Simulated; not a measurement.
Results of a calculation; reference values are marked as such.
Bh I, configuration [Rn] 5f14 6d3 7s2 7p2 (not the ground configuration). Code: a radial shooting solver on a logarithmic mesh with Libxc functionals. Model: scalar-relativistic Kohn-Sham, BLYP, spin-unpolarised, spherical densities, finite nucleus; Fermi nuclear charge, rms radius 5.97 fm (estimated from 0.836 A^(1/3) + 0.57 fm).

Normalised radial functions P(r) = r R(r), r in bohr:

r,5d,6s,6p
0.0007646,0.0000,0.1064,0.0031
0.001061,0.0001,0.1254,0.0051
0.001473,0.0002,0.1448,0.0083
0.002045,0.0004,0.1623,0.0137
0.002817,0.0009,0.1740,0.0220
0.00391,0.0022,0.1747,0.0355
0.005428,0.0051,0.1558,0.0561
0.007535,0.0115,0.1081,0.0859
0.01046,0.0258,0.0251,0.1256
0.0144,0.0548,-0.0852,0.1695
0.02,0.1132,-0.1994,0.2049
0.02776,0.2172,-0.2524,0.2000
0.03853,0.3745,-0.1653,0.1153
0.05349,0.5485,0.0793,-0.0614
0.07367,0.6134,0.3205,-0.2442
0.1023,0.3769,0.2675,-0.2521
0.142,-0.2292,-0.1788,0.0432
0.1971,-0.8040,-0.4800,0.3720
0.2714,-0.6317,-0.0360,0.2155
0.3767,0.4215,0.6395,-0.3741
0.523,1.3675,0.3156,-0.5020
0.726,1.3048,-0.7592,0.2213
1.008,0.6466,-1.1926,0.9476
1.388,0.1803,-0.7720,0.9667
1.927,0.0243,-0.2530,0.5267
2.675,0.0014,-0.0403,0.1615
3.713,0.0000,-0.0026,0.0257
5.154,0.0000,-0.0001,0.0018
7.098,0.0000,0.0000,0.0000
9.853,0.0000,0.0000,0.0000
13.68,0.0000,0.0000,0.0000

5d: eigenvalue -212.45 eV, 2 radial nodes at r = 0.127, 0.336 bohr, <r> = 0.649 bohr, 90 % of the charge inside 0.938 bohr. 6s: eigenvalue -104.41 eV, 5 radial nodes at r = 0.0113, 0.0488, 0.127, 0.276, 0.578 bohr, <r> = 1.05 bohr, 90 % of the charge inside 1.48 bohr. 6p: eigenvalue -50.300 eV, 4 radial nodes at r = 0.0484, 0.137, 0.308, 0.670 bohr, <r> = 1.32 bohr, 90 % of the charge inside 1.89 bohr.

Timing: the calculation behind this needed 0.14 s of wall time on one thread (processor not recorded).
